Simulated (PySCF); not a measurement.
The aim was a calculation of CH3O3Re, triplet, at a GFN2-xTB geometry (such geometries of metal compounds can be far from the true shape) (the multiplicity is a formal guess) (core potentials on Re) with SCAN/def2-SV(P) (PySCF).

PySCF was given this input:
```python
from pyscf import gto, scf, dft

mol = gto.Mole()
mol.atom = '''
Re    0.03195556   -0.12053854   -0.12344557
O     1.45767432    0.66095690   -0.56814494
O     0.67911733   -0.77031636    1.40556728
O    -1.41120364   -0.68482651   -0.69523628
C    -0.86361665    1.61668092    0.84836389
C    -0.86361665    1.61668092    0.84836389
H    -0.07912932    2.16611947    1.36614474
H    -1.60794345    1.27507451    1.56674822
H    -1.33259851    2.25259882    0.09785253
'''
mol.basis = 'def2-sv(p)'
mol.ecp = {'Re': 'def2-sv(p)'}
mol.spin = 2
mol.verbose = 4
mol.build()

mf = dft.UKS(mol)
mf.xc = 'scan'
mf.kernel()
mf.analyze()
```

It wrote (shortened):

```
PySCF version 2.14.0

[INPUT] verbose = 4
[INPUT] num. atoms = 9
[INPUT] num. electrons = 54
[INPUT] charge = 0
[INPUT] spin (= nelec alpha-beta = 2S) = 2
[INPUT] symmetry False subgroup None
[INPUT] Mole.unit = angstrom
[INPUT] Symbol           X                Y                Z      unit          X                Y                Z       unit  Magmom
[INPUT]  1 Re     0.031955560000  -0.120538540000  -0.123445570000 AA    0.060387256557  -0.227784828055  -0.233278318591 Bohr   0.0
[INPUT]  2 O      1.457674320000   0.660956900000  -0.568144940000 AA    2.754605243612   1.249027521142  -1.073638335657 Bohr   0.0
[INPUT]  3 O      0.679117330000  -0.770316360000   1.405567280000 AA    1.283345760146  -1.455686949672   2.656137208850 Bohr   0.0
[INPUT]  4 O     -1.411203640000  -0.684826510000  -0.695236280000 AA   -2.666788385589  -1.294134546742  -1.313806161061 Bohr   0.0
[INPUT]  5 C     -0.863616650000   1.616680920000   0.848363890000 AA   -1.631998945114   3.055084169610   1.603175406071 Bohr   0.0
[INPUT]  6 C     -0.863616650000   1.616680920000   0.848363890000 AA   -1.631998945114   3.055084169610   1.603175406071 Bohr   0.0
[INPUT]  7 H     -0.079129320000   2.166119470000   1.366144740000 AA   -0.149532743223   4.093372551388   2.581639405115 Bohr   0.0
[INPUT]  8 H     -1.607943450000   1.275074510000   1.566748220000 AA   -3.038572744288   2.409541612314   2.960725041950 Bohr   0.0
[INPUT]  9 H     -1.332598510000   2.252598820000   0.097852530000 AA   -2.518246217903   4.256794838318   0.184914482296 Bohr   0.0

WARN: Atoms [4 5] have the same coordinates

WARN: Atoms [5 4] have the same coordinates

Traceback (most recent call last):
  File "input.py", line 19, in <module>
  File "site-packages/pyscf/gto/mole.py", line 2624, in build
  File "site-packages/pyscf/gto/mole.py", line 2854, in dump_input
  File "site-packages/pyscf/gto/mole.py", line 2440, in enuc
  File "site-packages/pyscf/gto/mole.py", line 1545, in classical_coulomb_energy
RuntimeError: Ill geometry
```

What went wrong, and how is it mended?

The line of atom 5 was pasted twice. The program stops before any SCF cycle: `RuntimeError: Ill geometry`. Mend: delete the second copy.
```diff
-C    -0.86361665    1.61668092    0.84836389
```
The mended run converges to -343.53299 Eh.
